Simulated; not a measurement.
Consider the formal exchange of groups at a B–C bond: `CB[SiH2]O` + `[ZnH2]` → `O[SiH2][BH][ZnH]` + CH₄.

Gas-phase electronic energies from the program, PBE0-D4/def2-TZVP geometries. CBS: MP2 limit from def2 TZ/QZ plus the TZ coupled-cluster correction, frozen cores. This one scheme is used for every species. Functionals use def2-TZVPP. Scalar relativity is left out up to krypton. Each species was taken in one conformer, which may not be the lowest.

```tsv
level	ΔE (kJ/mol)	difference from CCSD(T)/CBS
r2SCAN-D4	6.8	6.0
PBE0-D4	5.7	4.9
ωB97X-V	7.3	6.5
ωB97M-V	7.8	7.0
PBE0	5.2	4.4
HF/def2-TZVPP	9.4	8.6
CCSD/def2-TZVPP	3.6	2.8
CCSD(T)/def2-TZVPP	2.9	2.1
HF/def2-QZVPP	9.7	8.9
SCS-MP2/def2-QZVPP	3.8	3.0
CCSD(T)/CBS	0.8	0
```

Largest T1 diagnostic among the species: 0.016.

In def2-TZVPP, CCSD(T) changes the Hartree–Fock value by −6.5 kJ/mol (the triples alone add −0.7 kJ/mol) and MP2 by −4.9 kJ/mol.

Wall-clock times of runs on species here: CCSD(T)/def2-TZVPP single point (2 runs), 0.55 s to 6.2 min each. They ran on 2 threads of Arm Neoverse V2 (where recorded). Some shared hosts; development build.
